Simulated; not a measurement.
Results of a calculation; reference values are marked as such.
Pr37+, configuration [Ne] 3p6 3d4 4d2 (not the ground configuration). Level of theory: non-relativistic Kohn-Sham, r2SCAN, spin-unpolarised, spherical densities, point nucleus; meta-GGA in the generalised Kohn-Sham scheme; relativity is left out, which matters for an element this heavy (a radial shooting solver on a logarithmic mesh with Libxc functionals).

Normalised radial functions P(r) = r R(r), r in bohr:

r	3s	4p	4d
0.003154	0.3764	0.0136	0.0002
0.003556	0.4139	0.0171	0.0002
0.004009	0.4535	0.0214	0.0004
0.004521	0.4950	0.0268	0.0005
0.005097	0.5378	0.0335	0.0007
0.005747	0.5813	0.0418	0.0010
0.006479	0.6245	0.0520	0.0014
0.007306	0.6662	0.0645	0.0020
0.008237	0.7047	0.0797	0.0028
0.009287	0.7382	0.0981	0.0039
0.01047	0.7642	0.1204	0.0055
0.01181	0.7800	0.1470	0.0077
0.01331	0.7824	0.1785	0.0107
0.01501	0.7676	0.2154	0.0149
0.01692	0.7320	0.2582	0.0206
0.01908	0.6717	0.3071	0.0283
0.02151	0.5831	0.3619	0.0387
0.02426	0.4634	0.4220	0.0526
0.02735	0.3110	0.4862	0.0711
0.03083	0.1262	0.5523	0.0953
0.03477	-0.0880	0.6170	0.1268
0.03889	-0.3084	0.6723	0.1641
0.04384	-0.5565	0.7203	0.2142
0.04943	-0.8016	0.7496	0.2763
0.05574	-1.0236	0.7518	0.3516
0.06284	-1.1985	0.7180	0.4407
0.07085	-1.2998	0.6396	0.5430
0.07989	-1.3018	0.5101	0.6558
0.09007	-1.1832	0.3270	0.7741
0.1016	-0.9324	0.0938	0.8896
0.1145	-0.5516	-0.1773	0.9902
0.1291	-0.0613	-0.4645	1.0603
0.1456	0.4987	-0.7353	1.0815
0.1641	1.0707	-0.9488	1.0341
0.1851	1.5865	-1.0610	0.9008
0.2086	1.9792	-1.0326	0.6712
0.2352	2.1972	-0.8398	0.3460
0.2652	2.2164	-0.4843	-0.0579
0.2991	2.0471	-0.0003	-0.5055
0.3372	1.7335	0.5455	-0.9458
0.3802	1.3426	1.0649	-1.3200
0.4286	0.9463	1.4639	-1.5701
0.4794	0.6229	1.6635	-1.6563
0.5406	0.3577	1.6644	-1.5822
0.6095	0.1819	1.4694	-1.3627
0.6872	0.0808	1.1486	-1.0552
0.7748	0.0308	0.7921	-0.7297
0.8736	0.0099	0.4784	-0.4464
0.985	0.0026	0.2502	-0.2386
1.111	0.0006	0.1118	-0.1099
1.252	0.0001	0.0420	-0.0429
1.412	0.0000	0.0130	-0.0139
1.592	0.0000	0.0032	-0.0037

3s (empty): eigenvalue -2965.2 eV, 2 radial nodes at r = 0.0332, 0.131 bohr, <r> = 0.269 bohr, 90 % of the charge inside 0.389 bohr. 4p (empty): eigenvalue -1442.1 eV, 2 radial nodes at r = 0.106, 0.299 bohr, <r> = 0.510 bohr, 90 % of the charge inside 0.723 bohr. 4d: eigenvalue -1354.8 eV, 1 radial node at r = 0.261 bohr, <r> = 0.489 bohr, 90 % of the charge inside 0.708 bohr.

Time and hardware: the calculation behind this took 0.06 s of wall time on one thread (processor not recorded).
